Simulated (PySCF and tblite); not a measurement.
The numbers below are computed, except where a source is named.
C4H9BS2, numbered as in [CH3:1][C@@H:2]1[CH2:3][S:4][CH2:5][BH:6][S:7]1.

Geometries GFN2-xTB; weights from PBE0-D3(BJ)/pcSseg-1 energies and GFN2-xTB thermal corrections, with symmetry numbers and mirror pairs. Conformers within 2.5 kcal/mol (GFN2-xTB free energy) were kept, 4 at most. GIAO shieldings: PBE0/pcSseg-1. Shifts are against TMS (¹H), TMS (¹³C), BF3·OEt2 (¹¹B) at the same level; of two unlike H on one atom, a is the less shielded. Programs: PySCF with density fitting and tblite.

The 6-ring runs over atoms 2–3–4–5–6–7.

```tsv
conformer	shape	symmetry	E(GFN2) kcal/mol	E(DFT) kcal/mol
1	6-ring envelope (ring torsions 71, -34, 5, 0, 33, -73°)	C1	0.27	0.05
2	6-ring envelope (ring torsions -70, 34, -7, 2, -32, 72°)	C1	0.00	0.00
```

Q: How much do the weights at 298.15 K and the averaged shift of H5a depend on how the conformers are weighted?

A: 
| weighting | 1 (%) | 2 (%) | δ (ppm) | rms dipole (D) |
| --- | --- | --- | --- | --- |
| DFT energy with thermal terms, symmetry and mirror images (full scheme) | 52 | 48 | 2.72 | 1.15 |
| DFT energy with symmetry and mirror images | 48 | 52 | 2.69 | 1.15 |
| bare DFT energy | 48 | 52 | 2.69 | 1.15 |
| GFN2-xTB energy with symmetry and mirror images | 39 | 61 | 2.63 | 1.13 |
| GFN2-xTB free energy | 43 | 57 | 2.66 | 1.14 |
| leading conformer alone | 100 | 0 | 3.08 | 1.24 |
| equal weights | 50 | 50 | 2.71 | 1.15 |
| full scheme, search stopped after three starts | 100 | 0 | 3.08 | 1.24 |

The largest departure from the full scheme, 0.35 ppm, comes with: leading conformer alone.


Conformer gaps in pcSseg-1 on xTB geometries can be 2 kcal/mol off for S=O, P=O and other polar bonds.

Run time: the run behind this (16 atoms in its input) took 85 s on one thread of Intel Xeon Platinum 8259CL. The host was shared with other jobs, which can slow a run.
